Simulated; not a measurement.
The numbers below are computed, except where a source is named.
The berkelium ion Bk3+, 94 electrons, occupied as [Rn] 5f8.

Level of theory: scalar-relativistic Kohn-Sham, exchange-only r2SCAN, spin-polarised, spherical densities, finite nucleus; open shells are filled with parallel spins first (spin-orbit coupling, left out, can overturn this in heavy ions); meta-GGA in the generalised Kohn-Sham scheme; Fermi nuclear charge, rms radius 5.82 fm (estimated from 0.836 A^(1/3) + 0.57 fm) (a radial shooting solver on a logarithmic mesh with Libxc functionals).

Energy parts (Ry):
| part | energy |
|---|---|
| total | -64089.0233 |
| kinetic | 77095.1967 |
| electron-nucleus | -163637.6966 |
| Hartree | 23480.0912 |
| exchange | -1026.6146 |

Orbitals (lengths in bohr, moments of r in powers of bohr; r(max) is where P^2 peaks):
| orbital | occ. | eigenvalue (Ry) | <1/r> | r(max) | <r^4> |
|---|---|---|---|---|---|
| 1s up | 1 | -9718.814 | 135.3 | 0.007358 | 1.472e-07 |
| 1s down | 1 | -9718.815 | 135.3 | 0.007358 | 1.472e-07 |
| 2s up | 1 | -1859.567 | 31.95 | 0.04442 | 0.00001960 |
| 2s down | 1 | -1859.568 | 31.95 | 0.04442 | 0.00001960 |
| 2p up | 3 | -1515.314 | 25.86 | 0.03857 | 0.00001889 |
| 2p down | 3 | -1515.313 | 25.86 | 0.03857 | 0.00001889 |
| 3s up | 1 | -480.1800 | 11.73 | 0.1261 | 0.0006882 |
| 3s down | 1 | -480.0968 | 11.73 | 0.1261 | 0.0006880 |
| 3p up | 3 | -385.4912 | 10.03 | 0.1302 | 0.0008572 |
| 3p down | 3 | -385.4033 | 10.03 | 0.1302 | 0.0008570 |
| 3d up | 5 | -309.5991 | 9.234 | 0.1069 | 0.0006685 |
| 3d down | 5 | -309.5322 | 9.235 | 0.1069 | 0.0006682 |
| 4s up | 1 | -128.2484 | 5.129 | 0.2802 | 0.01350 |
| 4s down | 1 | -128.2090 | 5.127 | 0.2802 | 0.01351 |
| 4p up | 3 | -97.26860 | 4.456 | 0.3018 | 0.01923 |
| 4p down | 3 | -97.24347 | 4.454 | 0.3018 | 0.01923 |
| 4d up | 5 | -68.21691 | 4.019 | 0.3045 | 0.02388 |
| 4d down | 5 | -68.18480 | 4.018 | 0.3045 | 0.02384 |
| 4f up | 7 | -38.34305 | 3.676 | 0.2624 | 0.02541 |
| 4f down | 7 | -38.27321 | 3.676 | 0.2625 | 0.02529 |
| 5s up | 1 | -30.84279 | 2.332 | 0.5766 | 0.2329 |
| 5s down | 1 | -30.59374 | 2.346 | 0.5749 | 0.2291 |
| 5p up | 3 | -21.12010 | 2.000 | 0.6424 | 0.3869 |
| 5p down | 3 | -20.77489 | 2.014 | 0.6400 | 0.3805 |
| 5d up | 5 | -11.33328 | 1.681 | 0.7182 | 0.7532 |
| 5d down | 5 | -10.91496 | 1.691 | 0.7150 | 0.7494 |
| 5f up | 7 | -2.37760 | 1.153 | 0.8877 | 4.913 |
| 5f down | 1 | -1.97330 | 1.126 | 0.8877 | 6.367 |
| 6s up | 1 | -6.18398 | 1.010 | 1.210 | 5.296 |
| 6s down | 1 | -5.84252 | 0.9880 | 1.219 | 5.759 |
| 6p up | 3 | -3.77878 | 0.8037 | 1.445 | 12.28 |
| 6p down | 3 | -3.54998 | 0.7792 | 1.466 | 13.67 |
| 6d up | 0 | -1.63393 | 0.5404 | 1.970 | 62.59 |
| 6d down | 0 | -1.50878 | 0.5191 | 2.020 | 74.67 |
| 7s up | 0 | -1.61877 | 0.4101 | 2.838 | 159.5 |
| 7s down | 0 | -1.52629 | 0.4003 | 2.910 | 184.0 |

The highest occupied level is 5f down at -26.848 eV. The electron density at the nucleus is 1.054e+07 e/bohr^3 (large components only). Spin moment in Bohr magnetons: 6. For comparison, the ionisation energy in NIST's Atomic Spectra Database is 36.0 eV (semi-empirical). In exact Kohn-Sham theory the highest level is minus the ionisation energy, but local and semilocal functionals leave it too shallow, through self-interaction and a potential that decays too fast; potentials with the right tail come closer.

Run on one thread of a shared host, so times are rough (AMD EPYC 7R43 64-Core Processor): 0.32 s of CPU time, 0.32 s wall, 13 iterations on 2297 mesh points.
